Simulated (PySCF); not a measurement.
`C=C(CC)CCC`, C$_{7}$H$_{14}$

Cartesian coordinates in Å; atom numbers follow the order of the lines, from 1:
```xyz
21

C    -0.8276    2.2102   -0.1285
C    -0.5850    0.8946   -0.0872
C    -1.5654   -0.0997   -0.6555
C    -2.0354   -1.1544    0.3406
C     0.6786    0.3534    0.5278
C     1.5280   -0.5001   -0.4126
C     2.8139   -0.9871    0.2346
H    -1.7476    2.6088   -0.5666
H    -0.1136    2.9345    0.2749
H    -2.4338    0.4483   -1.0537
H    -1.1034   -0.6057   -1.5230
H    -1.2040   -1.7785    0.7037
H    -2.5072   -0.6857    1.2185
H    -2.7736   -1.8288   -0.1192
H     1.2842    1.1956    0.9012
H     0.4226   -0.2523    1.4175
H     1.7612    0.0899   -1.3161
H     0.9422   -1.3678   -0.7617
H     3.4466   -0.1425    0.5522
H     2.6050   -1.5943    1.1304
H     3.4074   -1.6057   -0.4556
```

The calculation used quadratic response CAM-B3LYP/aug-cc-pVDZ first hyperpolarisability, Taylor convention, gas phase in PySCF 2.14.0. Geometry: PBE0-D3(BJ)/def2-SVP.

Task: Give the tensor of the second harmonic β(−2ω;ω,ω) at 1907 nm in the axes of these coordinates.

Result: In au, Taylor convention; rows are the first index (the induced dipole):
|  | xx | yy | zz | xy | xz | yz |
| --- | --- | --- | --- | --- | --- | --- |
| x | +9.1 | +8.2 | +5.3 | -21.1 | -6.6 | -0.6 |
| y | -21.7 | -56.6 | -22.2 | +8.2 | -0.4 | -3.7 |
| z | -6.5 | -3.8 | -16.6 | -0.7 | +5.2 | -21.8 |

Norm of βᵢ = ⅓ Σⱼ (βᵢⱼⱼ + βⱼᵢⱼ + βⱼⱼᵢ): 105.8 au, hyper-Rayleigh value 38.8 au.

Run time: the PySCF run behind this (21 atoms in its input) took 76 s of wall time on one thread of Intel Xeon Platinum 8488C, with a peak memory of 1.2 GiB. The host was shared with other jobs.
